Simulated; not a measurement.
The gradient vanishes at this geometry of ClH5O2Si2.

```xyz
10

O     -1.6079     1.2873     0.0843
Si     1.5105     0.0887     0.1323
O     -1.3854    -1.3689    -0.6754
Cl    -1.3495    -0.7426     2.2013
Si    -0.8231    -0.1559     0.3042
H     -1.3385     1.8214    -0.6791
H      1.8593     0.5172    -1.2639
H      2.0047     1.1344     1.0794
H      2.2009    -1.2080     0.4095
H     -1.0707    -1.3735    -1.5928
```
Charge 0, spin multiplicity 1.

Q: Minimum or saddle, according to PBE/def2-TZVP, restricted as run?

A: First-order saddle, 165i cm⁻¹. Vibrational wavenumbers (cm⁻¹): 165i, 85, 106, 143, 202, 237 (the lowest ones). The lowest imaginary mode moves mainly H6, H10. Stepping along it and relaxing lowers the energy by 3.77 kcal/mol: the bonds are kept (that point against this one: another conformation, Cl–Si–O–H torsions 29/68° against 167°), and the point group is then C1 (minimum). Another start of this set ends 20.4 kcal/mol lower than the final point (O[Si@H](Cl)O[SiH3]; C1).
